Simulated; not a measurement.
Results of a calculation; reference values are marked as such.
The calcium ion Ca+, 19 electrons, occupied as [Ne] 3s2 3p5.5 4s1 4p0.5 (fractional occupations, a model configuration). Level of theory: Dirac Kohn-Sham, exchange-only LDA, spin-unpolarised, spherical densities, finite nucleus; open shells fill j = l - 1/2 first; Fermi nuclear charge, rms radius 3.4776 fm (a radial shooting solver on a logarithmic mesh with Libxc functionals).

Radial electron density D(r) = 4 pi r^2 rho(r):

r (bohr),D(r) (e/bohr)
0.00379,0.8729
0.004974,1.426
0.006581,2.327
0.008639,3.672
0.01134,5.647
0.01488,8.400
0.01954,11.96
0.02564,16.09
0.03393,20.22
0.04453,22.98
0.05845,23.34
0.07673,21.13
0.1007,18.07
0.1322,17.23
0.1735,20.17
0.2296,24.08
0.3013,23.14
0.3955,16.04
0.5192,8.390
0.6815,6.015
0.8945,7.255
1.184,6.735
1.553,3.837
2.039,1.478
2.676,0.6866
3.513,0.5034
4.611,0.2821
6.101,0.08389
8.008,0.01268
10.51,0.0008421

D(r) has 3 maxima, at r = 0.0531, 0.255, 0.993 bohr, and minima at 0.123, 0.665 bohr, inside which lie 2.16, 10.37 electrons.

The calculation behind this took 0.1 s of wall time on one thread of Arm Neoverse N1. The host was shared, so the time is rough.
